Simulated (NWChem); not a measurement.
```
            SMILES  formula  geometry optimised at
-  ---------------  -------  ---------------------
A  [Cd]([NH2])[Cl]  CdNH2Cl          PBE0/def2-SVP
B              FBF     BHF2          PBE0/def2-SVP
C       [NH2][CdH]    CdNH3          PBE0/def2-SVP
D             ClBF    BHClF          PBE0/def2-SVP
```

**Question.** Rank by static isotropic polarisability, lowest first, as NWChem gives it at PBE0/def2-SVPD; def2 core potentials past Kr. Flexible species stand in one conformer each, which need not be the lowest.

**Answer.** B (16.3 bohr³), D (29.1 bohr³), C (42.1 bohr³), A (53.4 bohr³)
